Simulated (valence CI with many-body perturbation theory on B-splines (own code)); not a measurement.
# Ds⁷⁸⁺: calculated level list

Calculated by configuration interaction combined with many-body perturbation theory (CI+MBPT): four valence electrons over a frozen Dirac-Fock core [Ar] 3d10, a basis of 11 s, 11 p, 10 d, 8 f, 5 g, 2 h functions for each j, with the one-electron correlation potential Σ1, the two-electron term Σ2, the three-electron term Σ3, Breit, model QED; selected CI, second order for the rest, scaled by the run's own slope (own B-spline code, finite nucleus).

No measured spectrum was set against this ion. As an estimate, large intervals hold to a few tenths of a per cent, small ones and those within an open d or f shell to about a per cent. Among the levels kept, up to 590 cm⁻¹ of a level comes from second order outside the variational space, and about a tenth of that is noise between levels of different J, which matters for small intervals.

Levels 136 to 175 of 175, with energies above the lowest level, (4s^2 4p1/2^2) J=0. "Leading %" is the weight of the configuration and term that name the level; weights of strongly mixed levels are sums over their largest components and can fall short, so below about 35 % the name and the second component can differ from the true leading terms, or belong to a minority configuration. In the jj column 3d3/2^4 stands for four electrons in 3d with j = 3/2. Lifetimes count E1, E2, E3, M1 and M2 decay at the calculated energies, and are blank where another channel may lead or the interval is too uncertain; long ones can be off by a factor of two.

| No. | Configuration | Term | J | E (× 10³ cm⁻¹) | Leading % | Lifetime | Leading jj | Second component |
| --- | --- | --- | --- | --- | --- | --- | --- | --- |
| 136 | 4s 4p2 4f | 1F° | 3 | 21901 | 11 | 38.2 fs | 4s 4p1/2 4p3/2 4f5/2 (49 %) | 10 % 4s 4p 4d2 3G° |
| 137 | 4s 4p2 4f | 3H° | 6 | 21929 | 64 | 1.36 ps | 4s 4p1/2 4p3/2 4f7/2 (99 %) | 35 % 4s 4p2 4f 5G° |
| 138 | 4s 4p2 4f | 3F° | 2 | 21947 | 35 | 413 fs | 4s 4p1/2 4p3/2 4f7/2 (92 %) | 25 % 4s 4p2 4f 3D° |
| 139 | 4p2 4d2 | 3P | 0 | 21952 | 59 | 1.84 ps | 4p1/2^2 4d3/2^2 (99 %) | 24 % 4p2 4d2 5D |
| 140 | 4s 4p2 4f | 3F° | 4 | 21964 | 58 | 554 fs | 4s 4p1/2 4p3/2 4f7/2 (94 %) | 14 % 4s 4p2 4f 1G° |
| 141 | 4s 4p2 4f | 3G° | 5 | 21967 | 61 | 998 fs | 4s 4p1/2 4p3/2 4f7/2 (91 %) | 15 % 4s 4p2 4f 1H° |
| 142 | 4s 4p2 4f | 1F° | 3 | 22001 | 34 | 416 fs | 4s 4p1/2 4p3/2 4f7/2 (96 %) | 20 % 4s 4p2 4f 3D° |
| 143 | 4s 4p2 4f | 1D° | 2 | 22060 | 41 | 317 fs | 4s 4p1/2 4p3/2 4f7/2 (94 %) | 21 % 4s 4p2 4f 3F° |
| 144 | 4s 4p2 4f | 1P° | 1 | 22102 | 42 | 813 fs | 4s 4p1/2 4p3/2 4f7/2 (94 %) | 37 % 4s 4p2 4f 3D° |
| 145 | 4s 4p2 4f | 1G° | 4 | 22119 | 35 | 62.8 fs | 4s 4p1/2 4p3/2 4f7/2 (91 %) | 20 % 4s 4p2 4f 3G° |
| 146 | 4s 4p2 4f | 3G° | 5 | 22121 | 40 | 58.2 fs | 4s 4p1/2 4p3/2 4f7/2 (95 %) | 28 % 4s 4p2 4f 1H° |
| 147 | 4s 4p2 4f | 3D° | 3 | 22126 | 47 | 51.5 fs | 4s 4p1/2 4p3/2 4f7/2 (89 %) | 13 % 4s 4p2 4f 3G° |
| 148 | 4s 4p2 4f | 3G° | 4 | 22138 | 32 | 36.9 fs | 4s 4p1/2 4p3/2 4f7/2 (97 %) | 22 % 4s 4p2 4f 3F° |
| 149 | 4s 4p2 4f | 3P° | 2 | 22156 | 39 | 59.6 fs | 4s 4p1/2 4p3/2 4f7/2 (94 %) | 28 % 4s 4p2 4f 3D° |
| 150 | 4s 4p2 4f | 3F° | 3 | 22194 | 38 | 39.9 fs | 4s 4p1/2 4p3/2 4f7/2 (96 %) | 22 % 4s 4p2 4f 1F° |
| 151 | 4s2 4d 4f | 3H° | 4 | 22321 | 78 | 28.4 fs | 4s^2 4d3/2 4f5/2 (94 %) | 14 % 4s2 4d 4f 1G° |
| 152 | 4s2 4d 4f | 3F° | 2 | 22379 | 50 | 27.2 fs | 4s^2 4d3/2 4f5/2 (86 %) | 28 % 4s2 4d 4f 1D° |
| 153 | 4s 4p3 | 3P° | 2 | 22416 | 46 | 42.9 fs | 4s 4p3/2^3 (90 %) | 18 % 4s 4p3 5S° |
| 154 | 4s2 4d 4f | 3G° | 3 | 22469 | 68 | 27.1 fs | 4s^2 4d3/2 4f5/2 (94 %) | 21 % 4s2 4d 4f 1F° |
| 155 | 4s2 4d 4f | 3D° | 1 | 22557 | 41 | 26.4 fs | 4s^2 4d3/2 4f5/2 (93 %) | 32 % 4s2 4d 4f 1P° |
| 156 | 4s 4p3 | 1P° | 1 | 22629 | 34 | 20.1 fs | 4s 4p3/2^3 (97 %) | 26 % 4s 4p3 3D° |
| 157 | 4s2 4p 5s | 3P° | 0 | 22655 | 100 | 12.5 fs | 4s^2 4p1/2 5s (100 %) |  |
| 158 | 4s 4p 4d2 | 5D° | 4 | 22662 | 33 | 208 fs | 4s 4p1/2 4d5/2^2 (95 %) | 18 % 4s 4p 4d2 5F° |
| 159 | 4s2 4p 5s | 3P° | 1 | 22670 | 67 | 10.7 fs | 4s^2 4p1/2 5s (100 %) | 33 % 4s2 4p 5s 1P° |
| 160 | 4s 4p 4d2 | 3D° | 2 | 22727 | 26 | 233 fs | 4s 4p1/2 4d5/2^2 (97 %) | 18 % 4s 4p 4d2 3P° |
| 161 | 4s 4p 4d2 | 3G° | 5 | 22763 | 39 | 249 fs | 4s 4p1/2 4d5/2^2 (95 %) | 20 % 4s 4p 4d2 5G° |
| 162 | 4s2 4d 4f | 3G° | 4 | 22794 | 36 | 27.5 fs | 4s^2 4d3/2 4f7/2 (93 %) | 27 % 4s2 4d 4f 1G° |
| 163 | 4s 4p 4d2 | 3D° | 3 | 22830 | 29 | 164 fs | 4s 4p1/2 4d5/2^2 (89 %) | 22 % 4s 4p 4d2 3F° |
| 164 | 4s2 4d 4f | 3F° | 3 | 22835 | 42 | 30.3 fs | 4s^2 4d3/2 4f7/2 (82 %) | 25 % 4s2 4d 4f 3D° |
| 165 | 4s2 4d 4f | 3H° | 5 | 22851 | 61 | 30.9 fs | 4s^2 4d3/2 4f7/2 (92 %) | 24 % 4s2 4d 4f 1H° |
| 166 | 4s 4p 4d2 | 3P° | 0 | 22867 | 75 | 240 fs | 4s 4p1/2 4d5/2^2 (98 %) | 19 % 4s 4p 4d2 5D° |
| 167 | 4s2 4d 4f | 3P° | 2 | 22885 | 30 | 42.1 fs | 4s^2 4d3/2 4f7/2 (58 %) | 18 % 4s2 4d 4f 3D° |
| 168 | 4s 4p 4d2 | 3G° | 4 | 22890 | 28 | 202 fs | 4s 4p1/2 4d5/2^2 (95 %) | 18 % 4s 4p 4d2 1G° |
| 169 | 4s2 4d 4f | 3P° | 2 | 22907 | 22 | 53.5 fs | 4s 4p1/2 4d5/2^2 (59 %) | 15 % 4s 4p 4d2 3F° |
| 170 | 4s 4p 4d2 | 3P° | 1 | 22912 | 29 | 196 fs | 4s 4p1/2 4d5/2^2 (97 %) | 22 % 4s 4p 4d2 3D° |
| 171 | 4s 4p 4d2 | 3D° | 3 | 22914 | 34 | 117 fs | 4s 4p1/2 4d5/2^2 (90 %) | 16 % 4s 4p 4d2 3F° |
| 172 | 4s 4p 4d2 | 3P° | 1 | 22985 | 47 | 217 fs | 4s 4p1/2 4d5/2^2 (97 %) | 19 % 4s 4p 4d2 1P° |
| 173 | 4p2 4d2 | 3F | 3 | 23129 | 30 | 320 fs | 4p1/2^2 4d3/2 4d5/2 (88 %) | 17 % 4p2 4d2 5G |
| 174 | 4p2 4d2 | 1G | 4 | 23139 | 18 | 292 fs | 4p1/2^2 4d3/2 4d5/2 (69 %) | 16 % 4p2 4d2 3H |
| 175 | 4p2 4d2 | 3F | 2 | 23182 | 20 | 358 fs | 4p1/2^2 4d3/2 4d5/2 (85 %) | 14 % 4p2 4d2 3P |

Where two levels of one J and parity lie close, their mixing, g and order are uncertain.

The calculation behind this took 2.2 min on one thread of Arm Neoverse V2. The host was shared, so the time is rough.
